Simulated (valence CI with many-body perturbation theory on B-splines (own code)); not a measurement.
Rn72+: calculated level list

Method: relativistic CI+MBPT: four valence electrons over a frozen Dirac-Fock core [Ne], radial functions for each j: 11 s, 11 p, 10 d, 8 f, 5 g, 2 h, with the one-electron correlation potential Σ1, the two-electron term Σ2, the three-electron term Σ3, Breit, model QED; selected CI, second order for the rest, scaled by the run's own slope (own B-spline code, finite nucleus).

The last digits are not significant, and no measured levels were compared; by estimate large intervals hold to a few tenths of a per cent, small ones and those within an open d or f shell to about a per cent. Among the levels kept, up to 590 cm⁻¹ of a level comes from second order outside the variational space, and about a tenth of that is noise between levels of different J, which matters for small intervals.

Levels 1 to 45 of 164, with energies above the lowest level, (3s^2 3p1/2^2) J=0. "Leading %" is the weight of the configuration and term that name the level; weights of strongly mixed levels are sums over their largest components and can fall short. In the jj column 3d3/2^4 stands for four electrons in 3d with j = 3/2. Lifetimes count E1, E2, E3, M1 and M2 decay at the calculated energies, and are blank where another channel may lead or the interval is too uncertain; long ones can be off by a factor of two.

```
No.  Configuration  Term  J  E (eV)  Leading %                    Leading jj  Lifetime
  1        3s2 3p2    3P  0     0.0         68          3s^2 3p1/2^2 (100 %)          
  2        3s2 3p2    3P  1   731.7        100      3s^2 3p1/2 3p3/2 (100 %)    420 ps
  3        3s2 3p2    1D  2   742.5         65      3s^2 3p1/2 3p3/2 (100 %)   12.0 ns
  4         3s 3p3   3P°  2   949.1         48       3s 3p1/2^2 3p3/2 (97 %)   22.6 ps
  5         3s 3p3   3D°  1   979.8         24       3s 3p1/2^2 3p3/2 (77 %)    425 fs
  6      3s2 3p 3d   3F°  2   997.9         74       3s^2 3p1/2 3d3/2 (99 %)   61.4 ps
  7      3s2 3p 3d   3D°  1  1055.3         40       3s^2 3p1/2 3d3/2 (78 %)   56.3 fs
  8      3s2 3p 3d   3P°  2  1185.2         47       3s^2 3p1/2 3d5/2 (98 %)   1.42 ps
  9      3s2 3p 3d   3F°  3  1187.5         48       3s^2 3p1/2 3d5/2 (99 %)   1.95 ps
 10      3s 3p2 3d    3D  1  1220.9         47      3s 3p1/2^2 3d3/2 (100 %)   11.5 ps
 11      3s 3p2 3d    3D  2  1230.1         30       3s 3p1/2^2 3d3/2 (99 %)   11.9 ps
 12      3s 3p2 3d    3D  3  1402.5         37       3s 3p1/2^2 3d5/2 (99 %)   1.81 ps
 13      3s 3p2 3d    3F  2  1419.6         26       3s 3p1/2^2 3d5/2 (99 %)   1.68 ps
 14        3s2 3p2    3P  2  1483.3         65           3s^2 3p3/2^2 (99 %)   81.4 ps
 15        3s2 3p2    1S  0  1507.8         67           3s^2 3p3/2^2 (99 %)    114 ps
 16         3s 3p3   3D°  2  1667.5         49       3s 3p1/2 3p3/2^2 (96 %)    526 fs
 17         3s 3p3   3D°  3  1691.1         95       3s 3p1/2 3p3/2^2 (95 %)    743 fs
 18         3s 3p3   3P°  0  1703.1         83       3s 3p1/2 3p3/2^2 (83 %)    436 fs
 19         3s 3p3   1D°  2  1719.8         51       3s 3p1/2 3p3/2^2 (66 %)    218 fs
 20         3s 3p3   3P°  1  1722.0         29       3s 3p1/2 3p3/2^2 (77 %)    266 fs
 21         3s 3p3   3P°  1  1737.0         31       3s 3p1/2 3p3/2^2 (98 %)   82.0 fs
 22      3s2 3p 3d   3F°  3  1774.8         47       3s^2 3p3/2 3d3/2 (95 %)    126 fs
 23      3s2 3p 3d   3P°  1  1784.2         42       3s^2 3p3/2 3d3/2 (78 %)   65.1 fs
 24      3s2 3p 3d   3D°  2  1784.8         35       3s^2 3p3/2 3d3/2 (63 %)   51.9 fs
 25      3s2 3p 3d   3P°  0  1785.1         82       3s^2 3p3/2 3d3/2 (82 %)   80.8 fs
 26      3s2 3p 3d   3F°  4  1908.9         99       3s^2 3p3/2 3d5/2 (99 %)    229 ps
 27      3s 3p2 3d    5F  2  1918.0         31   3s 3p1/2 3p3/2 3d3/2 (80 %)   1.44 ps
 28      3s2 3p 3d   3P°  2  1921.7         43       3s^2 3p3/2 3d5/2 (98 %)   2.16 ps
 29      3s 3p2 3d    5D  0  1924.8         76   3s 3p1/2 3p3/2 3d3/2 (96 %)   6.50 ps
 30      3s 3p2 3d    5D  1  1927.7         49  3s 3p1/2 3p3/2 3d3/2 (100 %)   4.15 ps
 31      3s 3p2 3d    5F  3  1934.7         41   3s 3p1/2 3p3/2 3d3/2 (98 %)   3.76 ps
 32      3s2 3p 3d   3D°  3  1946.5         65       3s^2 3p3/2 3d5/2 (97 %)    823 fs
 33            3p4    3P  2  1947.0         35        3p1/2^2 3p3/2^2 (52 %)    249 fs
 34      3s 3p2 3d    3G  4  1956.0         32   3s 3p1/2 3p3/2 3d3/2 (98 %)   16.5 ps
 35      3s2 3p 3d   1P°  1  1959.8         62       3s^2 3p3/2 3d5/2 (98 %)   1.12 ps
 36            3p4    1S  0  1964.8         44        3p1/2^2 3p3/2^2 (67 %)    208 fs
 37      3s 3p2 3d    3F  2  1972.0         54   3s 3p1/2 3p3/2 3d3/2 (86 %)    217 fs
 38      3s 3p2 3d    3D  3  1981.6         32   3s 3p1/2 3p3/2 3d3/2 (98 %)    116 fs
 39      3s 3p2 3d    3P  1  1987.1         29   3s 3p1/2 3p3/2 3d3/2 (98 %)    109 fs
 40      3s 3p2 3d    3G  3  1991.6         40   3s 3p1/2 3p3/2 3d3/2 (99 %)    105 fs
 41      3s 3p2 3d    3D  2  1992.4         26   3s 3p1/2 3p3/2 3d3/2 (83 %)   72.4 fs
 42      3s 3p2 3d    3D  1  1993.1         47   3s 3p1/2 3p3/2 3d3/2 (99 %)   91.7 fs
 43      3s 3p2 3d    3F  2  2024.5         22   3s 3p1/2 3p3/2 3d3/2 (66 %)   57.3 fs
 44      3s 3p2 3d    3D  1  2026.3         40   3s 3p1/2 3p3/2 3d3/2 (98 %)   52.1 fs
 45      3s 3p2 3d    3P  0  2030.8         43   3s 3p1/2 3p3/2 3d3/2 (47 %)   67.2 fs
```

The ionisation energy to 3s2 3p 2P°_1/2 of the next ion comes out as 9609.6 eV (NIST: 9610 ± 70 eV (theoretical)). All 164 levels together are meant to be complete up to 3080.7 eV.

A run of the calculation behind this took 90 s (wall time) on one thread of Arm Neoverse V2. The host was shared with other jobs.
